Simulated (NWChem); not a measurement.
System: AlH5O; SMILES of its parts O.[AlH3]

Here is an NWChem input.

```
start job
memory heap 200 mb stack 900 mb global 1100 mb
geometry units angstroms noautosym nocenter noautoz
  Al     0.037447    -0.783296     0.024695
  H      1.216805    -1.229796    -0.950705
  H      0.274733    -0.898469     1.608225
  H     -1.473065    -0.891052    -0.508059
  O      0.117854     1.273353    -0.034863
  H      0.265813     1.628222     0.858326
  H     -0.731333     1.632100    -0.344352
end
basis spherical
  * library 6-31g*
end
dft
  xc hfexch
  iterations 150
  mulliken
end
task dft energy
esp
  recalculate
  probe 0.07
  range 0.3
  factor 1.0
  spacing 0.02
end
task esp
```

Output (shortened):

```
             Northwest Computational Chemistry Package (NWChem) 7.3.0
             --------------------------------------------------------

                             Geometry "geometry" -> ""
                             -------------------------

 Output coordinates in angstroms (scale by  1.889725989 to convert to a.u.)

  No.       Tag          Charge          X              Y              Z
 ---- ---------------- ---------- -------------- -------------- --------------
    1 Al                  13.0000     0.03744700    -0.78329600     0.02469500
    2 H                    1.0000     1.21680500    -1.22979600    -0.95070500
    3 H                    1.0000     0.27473300    -0.89846900     1.60822500
    4 H                    1.0000    -1.47306500    -0.89105200    -0.50805900
    5 O                    8.0000     0.11785400     1.27335300    -0.03486300
    6 H                    1.0000     0.26581300     1.62822200     0.85832600
    7 H                    1.0000    -0.73133300     1.63210000    -0.34435200

 Effective nuclear repulsion energy (a.u.)      60.1989704791

  xc_inp: hfexch multiplicative factor not found.

                                 NWChem DFT Module
                                 -----------------

 Summary of "ao basis" -> "ao basis" (spherical)
 ------------------------------------------------------------------------------
       Tag                 Description            Shells   Functions and Types
 ---------------- ------------------------------  ------  ---------------------
 Al                          6-31g*                  8       18   4s3p1d
 H                           6-31g*                  2        2   2s
 O                           6-31g*                  6       14   3s2p1d

            General Information
            -------------------
          SCF calculation type: DFT
          Wavefunction type:  closed shell.
          No. of atoms     :     7
          No. of electrons :    26
           Alpha electrons :    13
            Beta electrons :    13
          Charge           :     0
          Spin multiplicity:     1
          Use of symmetry is: off; symmetry adaption is: off
          Maximum number of iterations: 150
          AO basis - number of functions:    42
                     number of shells:    24
          Convergence on energy requested:  1.00D-06
          Convergence on density requested:  1.00D-05
          Convergence on gradient requested:  5.00D-04

              XC Information
              --------------
                     Hartree-Fock (Exact) Exchange  1.000

      Superposition of Atomic Density Guess
      -------------------------------------

 Sum of atomic energies:        -319.10416563

      Non-variational initial energy
      ------------------------------

 Total energy =    -319.491382
 1-e energy   =    -561.385723
 2-e energy   =     181.695371
 HOMO         =      -0.352296
 LUMO         =       0.016765

     ---------------------------------------------
      Total Density - Mulliken Population Analysis
     ---------------------------------------------

    Atom       Charge   Shell Charges
 -----------   ------   -------------------------------------------------------
    1 Al  13    12.56   2.00  2.00  5.97  0.88  1.01  0.27  0.30  0.12
    2 H    1     1.20   0.49  0.71
    3 H    1     1.21   0.49  0.72
    4 H    1     1.21   0.49  0.72
    5 O    8     8.95   2.00  0.91  3.06  0.91  2.06  0.01
    6 H    1     0.43   0.34  0.09
    7 H    1     0.43   0.34  0.09

   convergence    iter        energy       DeltaE   RMS-Dens  Diis-err
 ---------------- ----- ----------------- --------- --------- ---------
 d= 0,ls=0.0,diis     1   -319.6220177663 -3.80D+02  8.09D-03  2.28D-01
 d= 0,ls=0.0,diis     2   -319.6533575451 -3.13D-02  2.42D-03  3.10D-02
 d= 0,ls=0.0,diis     3   -319.6566378197 -3.28D-03  9.39D-04  3.56D-03
 d= 0,ls=0.0,diis     4   -319.6571192722 -4.81D-04  2.05D-04  8.42D-05
 d= 0,ls=0.0,diis     5   -319.6571364273 -1.72D-05  5.53D-05  3.19D-06
 d= 0,ls=0.0,diis     6   -319.6571373963 -9.69D-07  1.13D-05  1.04D-07
 d= 0,ls=0.0,diis     7   -319.6571374317 -3.53D-08  1.62D-06  1.69D-09

         Total DFT energy =     -319.657137431674
      One electron energy =     -563.005353543888
           Coulomb energy =      211.307740210213
    Exchange-Corr. energy =      -28.158494577124
 Nuclear repulsion energy =       60.198970479125

 Numeric. integr. density =        0.000000000000

                       DFT Final Molecular Orbital Analysis
                       ------------------------------------

 Vector   11  Occ=2.000000D+00  E=-5.063497D-01
              MO Center=  3.5D-02, -8.0D-01,  2.7D-02, r^2= 2.9D+00
   Bfn.  Coefficient  Atom+Function         Bfn.  Coefficient  Atom+Function
  ----- ------------  ---------------      ----- ------------  ---------------
     6      0.380380  1 Al s                 28      0.214645  5 O  py
     2     -0.199807  1 Al s                 22      0.184296  3 H  s
    24      0.184311  4 H  s                 20      0.179511  2 H  s
    32      0.172217  5 O  py                19      0.156618  2 H  s
    21      0.152083  3 H  s                 23      0.152089  4 H  s

 Vector   12  Occ=2.000000D+00  E=-3.983182D-01
              MO Center= -4.6D-01, -8.7D-01,  4.4D-01, r^2= 2.6D+00
   Bfn.  Coefficient  Atom+Function         Bfn.  Coefficient  Atom+Function
  ----- ------------  ---------------      ----- ------------  ---------------
    22      0.324285  3 H  s                 24     -0.324910  4 H  s
     9      0.249694  1 Al pz                21      0.224935  3 H  s
    23     -0.225368  4 H  s                  7      0.206928  1 Al px
     5     -0.111264  1 Al pz                 3     -0.092202  1 Al px
    16      0.075349  1 Al d  0              13      0.056011  1 Al pz

 Vector   13  Occ=2.000000D+00  E=-3.927542D-01
              MO Center=  4.8D-01, -1.0D+00, -3.4D-01, r^2= 2.7D+00
   Bfn.  Coefficient  Atom+Function         Bfn.  Coefficient  Atom+Function
  ----- ------------  ---------------      ----- ------------  ---------------
    20      0.360437  2 H  s                 19      0.260372  2 H  s
     7      0.252131  1 Al px                 9     -0.209045  1 Al pz
    22     -0.187255  3 H  s                 24     -0.186148  4 H  s
    21     -0.131529  3 H  s                 23     -0.130789  4 H  s
     3     -0.111213  1 Al px                 5      0.092209  1 Al pz

 Vector   14  Occ=0.000000D+00  E= 9.314794D-02
              MO Center= -4.3D-02, -2.5D-01,  9.3D-02, r^2= 6.6D+00
   Bfn.  Coefficient  Atom+Function         Bfn.  Coefficient  Atom+Function
  ----- ------------  ---------------      ----- ------------  ---------------
    12      0.929890  1 Al py                30     -0.691711  5 O  s
    40      0.232337  6 H  s                 42      0.232323  7 H  s
    10      0.229099  1 Al s                  6     -0.145744  1 Al s
    26     -0.112591  5 O  s                  8      0.088534  1 Al py
    20      0.082292  2 H  s                 31      0.078335  5 O  px

 Vector   15  Occ=0.000000D+00  E= 1.708648D-01
              MO Center= -7.8D-01, -5.1D-01,  7.0D-01, r^2= 6.5D+00
   Bfn.  Coefficient  Atom+Function         Bfn.  Coefficient  Atom+Function
  ----- ------------  ---------------      ----- ------------  ---------------
    11      0.973310  1 Al px                13     -0.804559  1 Al pz
    10     -0.745988  1 Al s                 22      0.595119  3 H  s
    24      0.594105  4 H  s                 20     -0.446475  2 H  s
    30      0.383664  5 O  s                 40     -0.320368  6 H  s
    42     -0.321787  7 H  s                  6      0.292463  1 Al s

 Vector   16  Occ=0.000000D+00  E= 1.738119D-01
              MO Center=  4.4D-01, -7.8D-01, -3.1D-01, r^2= 7.5D+00
   Bfn.  Coefficient  Atom+Function         Bfn.  Coefficient  Atom+Function
  ----- ------------  ---------------      ----- ------------  ---------------
    13      1.173933  1 Al pz                11      0.973098  1 Al px
    22     -0.744580  3 H  s                 24      0.745093  4 H  s
    33     -0.105281  5 O  pz                31     -0.086743  5 O  px
    21     -0.060798  3 H  s                 23      0.060752  4 H  s
    29     -0.059843  5 O  pz                 9     -0.055816  1 Al pz

     ---------------------------------------------
      Total Density - Mulliken Population Analysis
     ---------------------------------------------

    Atom       Charge   Shell Charges
 -----------   ------   -------------------------------------------------------
    1 Al  13    12.43   2.00  2.00  5.98  0.71  1.14  0.20  0.22  0.17
    2 H    1     1.21   0.48  0.74
    3 H    1     1.24   0.48  0.76
    4 H    1     1.24   0.48  0.76
    5 O    8     8.91   2.00  0.89  2.92  1.00  2.08  0.03
    6 H    1     0.48   0.43  0.05
    7 H    1     0.48   0.43  0.05

     -------------------------------------------
      Total Density - Lowdin Population Analysis
     -------------------------------------------

    Atom       Charge   Shell Charges
 -----------   ------   -------------------------------------------------------
    1 Al  13    12.86   2.00  1.98  5.90  0.56  1.19  0.37  0.58  0.27
    2 H    1     1.13   0.48  0.64
    3 H    1     1.14   0.49  0.66
    4 H    1     1.14   0.49  0.66
    5 O    8     8.49   1.99  0.86  2.80  0.71  2.10  0.03
    6 H    1     0.62   0.42  0.20
    7 H    1     0.62   0.42  0.20

     Multipole analysis of the density
     ---------------------------------

     L   x y z        total         alpha         beta         nuclear
     -   - - -        -----         -----         ----         -------
     0   0 0 0     -0.000000    -13.000000    -13.000000     26.000000

     1   1 0 0     -0.409047     -1.132942     -1.132942      1.856837
     1   0 1 0      1.792872      0.664963      0.664963      0.462947
     1   0 0 1      0.345398     -0.493964     -0.493964      1.333326

     2   2 0 0    -18.584588    -17.257310    -17.257310     15.930031
     2   1 1 0     -1.317519      0.005903      0.005903     -1.329324
     2   1 0 1      0.874005     -0.442472     -0.442472      1.758949
     2   0 2 0    -12.256450    -58.580166    -58.580166    104.903881
     2   0 1 1      1.310273     -0.069539     -0.069539      1.449351
     2   0 0 2    -18.153258    -17.328117    -17.328117     16.502977

                     NWChem Electrostatic Potential Fit Module
                     -----------------------------------------

 Atom parameters

 Number of atoms is                                    7
 Number of basis functions is                         42

 Grid parameters

 Maximum number of grid points is                  34610
 Number of grid points is                          34609
 Grid range                                     0.300000 nm
 Grid spacing                                   0.020000 nm
 Probe radius                                   0.070000 nm
 Atom radius factor                             1.000000

 Atomic radii

    1    0.100000
    8    0.136000
   13    0.195000
 FASTESP  F
  using M.O. file = ./job.movecs

    Atom              Coordinates                           Charge

                                                  ESP

    1 Al    0.003745   -0.078330    0.002470    0.726407
    2 H     0.121681   -0.122980   -0.095071   -0.289464
    3 H     0.027473   -0.089847    0.160823   -0.322178
    4 H    -0.147307   -0.089105   -0.050806   -0.321685
    5 O     0.011785    0.127335   -0.003486   -0.651157
    6 H     0.026581    0.162822    0.085833    0.429001
    7 H    -0.073133    0.163210   -0.034435    0.429076
                                            ------------
                                                0.000000

 Dipole moment                                  1.841615

 Quadrupole moment Qxx                         -4.561344
                   Qyy                          8.356063
                   Qzz                         -3.794719

 RMS deviation kJ/mol                           0.081094

 RRMS %                                        18.029520
```

Level: Hartree-Fock/6-31G* (spherical d). Structure relaxed at the B3LYP/6-31G* (spherical d) level.
